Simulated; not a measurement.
CH7ClGeO2Si can be A, `[OH][GeH2][CH2][SiH](O)Cl`, or B, `C[O][Ge]([OH])([SiH3])[Cl]`.

Gas-phase electronic energies from the program, PBE0-D4/def2-TZVP geometries. CCSD(T)/CBS is the MP2 limit (def2-TZVPP, def2-QZVPP) plus CCSD(T) − MP2 in def2-TZVPP, frozen cores. DFT in def2-TZVPP. B3LYP here is the variant with VWN-RPA as its local correlation; programs differ in this. For Ge outer-core shells are correlated without core-valence functions, which leaves a few kJ/mol of doubt a bond. Scalar relativity is left out up to krypton. Each species was taken in one conformer, which may not be the lowest.

Problem. Which is lower in electronic energy at CCSD(T)/CBS, and by how much? (An estimate is asked.)

Solution. Computed: A, by 170.1 kJ/mol.

Problem. Give E(B) − E(A) in kJ/mol with HF/def2-TZVPP, ωB97M-V, CCSD/def2-TZVPP, B2PLYP, r2SCAN-D4, CCSD(T)/def2-TZVPP, B3LYP-D4. (Estimate.)

Solution. The calculation gave: HF/def2-TZVPP 147.4, ωB97M-V 168.4, CCSD/def2-TZVPP 162.0, B2PLYP 157.3, r2SCAN-D4 160.5, CCSD(T)/def2-TZVPP 161.7, B3LYP-D4 150.8. None reverses the order clearly.

Largest T1 diagnostic: 0.012.

From PBE to PBE0 (25 % exact exchange), in def2-TZVPP and without D4, E(B) − E(A) moves by +11.0 kJ/mol. In def2-TZVPP, CCSD(T) changes the Hartree–Fock value by +14.2 kJ/mol (the triples alone add −0.3 kJ/mol) and MP2 changes it by +27.9 kJ/mol.

Wall times of runs on species here (13 atoms): r2SCAN-D4/def2-TZVPP single point (2 runs), 4.6 to 4.9 s each; PBE0-D4/def2-TZVPP single point (2 runs), 4.5 to 10 s each; wB97M-V/def2-TZVPP single point (2 runs), 10 to 16 s each; PBE0-D4/def2-TZVP relaxation (2 runs), 63 to 74 s each. They ran on one NVIDIA H100 GPU, with 2 threads of AMD EPYC 7R13. The hosts and some GPUs were shared with other jobs. The program was a development build.
